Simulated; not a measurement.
A set of 12 reactions (ligand exchange), with CCSD(T)/CBS values in kJ/mol:

```tsv
reaction	ΔE
`F[Si](Cl)(Cl)S[SiH2]Cl` + `CC=N` → `C/C=N\[SiH2]Cl` + `F[Si](S)(Cl)Cl`	19.0
`N=C=C(F)[SiH3]` + `CC(O)O` → `CC(O)O[SiH3]` + `N=C=CF`	-64.0
`[CH3][Ga]([F])[F]` + HI → `[F][Ga]([F])[I]` + CH₄	-113.5
`F[C@H]1O[Si@H]1[SiH3]` + `C=C[SiH2]O` → `C=C[SiH2]O[SiH3]` + `FC1O[SiH2]1`	-100.0
`[Cl][AlH][SiH]1CO1` + `[AsH3]` → `[AsH2][SiH]1CO1` + `[AlH2][Cl]`	-26.1
`CC[Si]Cl` + `CC(C)(C)O` → `CC(C)(C)O[Si]Cl` + `CC`	-163.6
`[SiH3][SiH2][SiH2][SiH2][GeH3]` + `O[SiH](O)F` → `O[SiH](F)[O][GeH3]` + `[SiH3][SiH2][SiH2][SiH3]`	-11.5
`[CH3][InH][CH2]F` + H₂S → `[CH3][InH][SH]` + `CF`	-144.6
`CC[Se][SiH3]` + `CB(O)F` → `CB(F)O[SiH3]` + `CC[SeH]`	-24.0
`C[O][AlH][S][SiH3]` + `BN` → `B[NH][AlH][O]C` + `[SiH3]S`	51.4
`[Cl][In]([Cl])[CH]1BO1` + CH₃SH → `C[S][In]([Cl])[Cl]` + `B1CO1`	-98.5
`CB(Cl)B[SiH3]` + `C[SiH2]O` → `C[SiH2]OB[SiH3]` + `CBCl`	-136.1
```

Isolated molecules relaxed with PBE0-D4/def2-TZVP; ΔE leaves out vibrations. CCSD(T)/CBS adds triple-zeta CCSD(T) − MP2 to the extrapolated MP2 energy (def2 sets, frozen cores). This one scheme is used for every species. Functionals use def2-TZVPP. B3LYP here is the variant with VWN-RPA as its local correlation; programs differ in this. Elements past krypton have def2 core potentials. For As, Ga, Ge, I, In, Se outer-core shells are correlated without core-valence functions, which leaves a few kJ/mol of doubt a bond. Scalar relativity is left out up to krypton. Each species was taken in one conformer, which may not be the lowest.

Q: Give the mean, mean absolute and largest difference (level minus CCSD(T)/CBS, kJ/mol) for: PBE-D4, r2SCAN-D4, B3LYP-D4, ωB97M-V, B2PLYP, PBE, r2SCAN, PBE0, HF/def2-TZVPP, SCS-MP2/def2-TZVPP, CCSD/def2-TZVPP, MP2/def2-QZVPP, MP2/CBS(def2), CCSD/CBS(def2). (Best estimate.)

A: The calculation gave: 
```json
{"level": "PBE-D4", "mean": "8.9", "mean absolute": "8.9", "largest": "29.0"}
{"level": "r2SCAN-D4", "mean": "1.0", "mean absolute": "3.7", "largest": "9.3"}
{"level": "B3LYP-D4", "mean": "-1.8", "mean absolute": "3.6", "largest": "-11.9"}
{"level": "ωB97M-V", "mean": "-1.1", "mean absolute": "2.4", "largest": "5.1"}
{"level": "B2PLYP", "mean": "-3.6", "mean absolute": "4.1", "largest": "-10.3"}
{"level": "PBE", "mean": "8.5", "mean absolute": "9.4", "largest": "30.3"}
{"level": "r2SCAN", "mean": "0.9", "mean absolute": "3.6", "largest": "9.9"}
{"level": "PBE0", "mean": "5.2", "mean absolute": "6.1", "largest": "19.9"}
{"level": "HF/def2-TZVPP", "mean": "-14.1", "mean absolute": "15.7", "largest": "-35.5"}
{"level": "SCS-MP2/def2-TZVPP", "mean": "-5.2", "mean absolute": "5.7", "largest": "-15.2"}
{"level": "CCSD/def2-TZVPP", "mean": "-2.0", "mean absolute": "3.6", "largest": "-8.4"}
{"level": "MP2/def2-QZVPP", "mean": "-3.0", "mean absolute": "3.8", "largest": "-8.1"}
{"level": "MP2/CBS(def2)", "mean": "-2.4", "mean absolute": "4.0", "largest": "-8.7"}
{"level": "CCSD/CBS(def2)", "mean": "-1.4", "mean absolute": "1.7", "largest": "-4.5"}
```

The largest T1 diagnostic in the set is 0.016, for `B1CO1` (customary mark 0.02).

CCSD(T)/CBS is a level of theory with its own doubt, and the functionals carry their triple-zeta basis error, so these figures describe this set and don't rank the functionals.

Wall-clock times of runs on species here (2 to 17 atoms): PBE-D4/def2-TZVPP single point (48 runs), 0.2 to 9 s each on 2 to 4 threads, plus one NVIDIA H100 GPU for 3 of the runs; B3LYP-D4/def2-TZVPP single point (48 runs), 0.25 to 9 s each on 2 to 4 threads, plus one NVIDIA H100 GPU for 3 of the runs; B97M-V/def2-TZVPP single point (39 runs), 0.55 to 25 s each on 2 to 4 threads, plus one NVIDIA H100 GPU for 2 of the runs; CCSD(T)/def2-QZVPP single point (12 runs), 2.6 s to 4.8 min each on 2 to 4 threads, plus one NVIDIA H100 GPU for 3 of the runs; PBE0-D4/def2-TZVP relaxation (48 runs), 0.6 s to 2.6 min each on 2 to 4 threads, plus one NVIDIA H100 GPU for 3 of the runs; PBE0-D4/def2-TZVP vibrational analysis (36 runs), 1.7 s to 4 min each on 2 to 4 threads, plus one NVIDIA H100 GPU for one of the runs. They ran on various AMD EPYC, Arm Neoverse and Intel Xeon processors (where recorded). Some hosts and some GPUs were shared, so the times are rough. The program was a development build.
